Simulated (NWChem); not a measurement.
```tsv
	SMILES	formula	geometry optimised at
A	CC(=O)[SiH2]F	C2H5FOSi	B3LYP/6-31G* (spherical d)
B	O=CC[SiH2]F	C2H5FOSi	B3LYP/6-31G* (spherical d)
C	C1=NC=N[SiH2]1	C2H4N2Si	PBE0/def2-SVP
D	C([SiH2]O)(F)=C	C2H5FOSi	B3LYP/6-31G* (spherical d)
```

Q: Rank by dipole moment, lowest first, as NWChem gives it at PBE/def2-TZVP. Flexible species stand in one conformer each, which need not be the lowest.

A: D (0.26 D), A (1.37 D), C (1.77 D), B (2.41 D)
